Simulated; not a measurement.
`[GeH3]/[N]=C1\O[SiH2]1` + `CC=S` → `S=C[CH2][GeH3]` + `N=C1O[SiH2]1` at 500 K and 1 bar (formal exchange of groups at a Ge–N bond).

Computed with an electronic-structure code on PBE0-D4/def2-TZVP structures; ΔE is electronic, products minus reactants. CCSD(T)/CBS adds triple-zeta CCSD(T) − MP2 to the extrapolated MP2 energy (def2 sets, frozen cores). For Ge outer-core shells are correlated without core-valence functions, which leaves a few kJ/mol of doubt a bond. Scalar relativity is left out up to krypton. Each species was taken in one conformer, which may not be the lowest.

```tsv
species	CCSD(T)/CBS energy (Eh)	H − E (kJ/mol)	S (J/(mol·K))
`[GeH3]/[N]=C1\O[SiH2]1`	-2536.08022	189.9	428.2
`CC=S`	-476.26007	167.9	307.9
`S=C[CH2][GeH3]`	-2553.57019	220.1	397.9
`N=C1O[SiH2]1`	-458.76323	139.0	326.6
```

H − E and S are ideal-gas, rigid-rotor, harmonic terms from PBE0-D4/def2-TZVP, for one conformer and one mirror image of each species. 1 Eh = 2625.50 kJ/mol, R = 8.31446 J/(mol·K).

**Question.** By hand: ΔE, ΔH, ΔS and ΔG.

**Answer.** ΔE = (-2553.57019) + (-458.76323) − (-2536.08022) − (-476.26007) = 0.00687 Eh = 18.0 kJ/mol. Δ(H − E) = 220.1 + 139.0 − 189.9 − 167.9 = 1.3, so ΔH = 19.3 kJ/mol. ΔS = 397.9 + 326.6 − 428.2 − 307.9 = -11.6 J/(mol·K). ΔG = 19.3 − 500 × (-11.6)/1000 = 25.1 kJ/mol.

**Question.** By hand: the equilibrium constant, and the temperature at which ΔG would vanish if ΔH and ΔS stayed fixed.

**Answer.** log₁₀ K = −ΔG/(RT ln 10) = -2.6. ΔH and −TΔS have one sign here, so there is no such temperature.

The number of gas molecules stays the same, so ΔS is small and ΔH decides. A doubt of 5 kJ/mol in ΔE shifts log₁₀ K by 0.5 here. Other conformers and mirror images would add mixing entropy, several J/(mol·K) or more a flexible species. Modes under 60 cm⁻¹, often nearly free rotors, make the harmonic entropy too high. These are equilibria of isolated gas molecules and say nothing of rates. Largest T1 diagnostic: 0.017 (customary marks: 0.02 for closed shells, 0.045 for open ones).

ΔS is within the doubt of such terms, so its sign, and with it that verdict, could turn.

Wall-clock times of runs on species here (7 to 10 atoms): PBE0-D4/def2-TZVP relaxation (4 runs), 6 to 44 s each; PBE0-D4/def2-TZVP vibrational analysis (4 runs), 28 s to 3.2 min each. They ran on 2 to 4 threads of various Arm Neoverse processors (where recorded). Some hosts were shared, and the program was a development build.
